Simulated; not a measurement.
O4+, configuration 1s(up 1, down 0) 2s2 2p1 (not the ground configuration).

All-electron calculation, scalar-relativistic Kohn-Sham, PBE, spin-polarised, spherical densities, finite nucleus; open shells are filled with parallel spins first; Fermi nuclear charge, rms radius 2.6991 fm. Program: a radial shooting solver on a logarithmic mesh with Libxc functionals.

Energy parts (Ry):
total: -96.39272
kinetic: 96.37558
electron-nucleus: -207.19801
Hartree: 23.64255
exchange-correlation: -9.21284

Orbitals (lengths in bohr, moments of r in powers of bohr; <r^-3> diverges for s and p1/2; r(max) is where P^2 peaks):
| orbital | occ. | eigenvalue (Ry) | <1/r> | <r^-3> | r(max) |
|---|---|---|---|---|---|
| 1s up | 1 | -51.56115 | 7.943 | - | 0.1252 |
| 2s up | 1 | -8.34466 | 1.693 | - | 0.7278 |
| 2s down | 1 | -7.95493 | 1.649 | - | 0.7468 |
| 2p up | 1 | -7.48356 | 1.665 | 13.46 | 0.5955 |

The highest occupied level is 2p up at -101.82 eV. The density falls to 0.001 e/bohr^3 at r = 2.11 bohr.

Empty levels of this run are not shown, since the potential may be unsettled where no density lies.

The run behind this took 0.38 s (wall time) on one thread (processor not recorded).
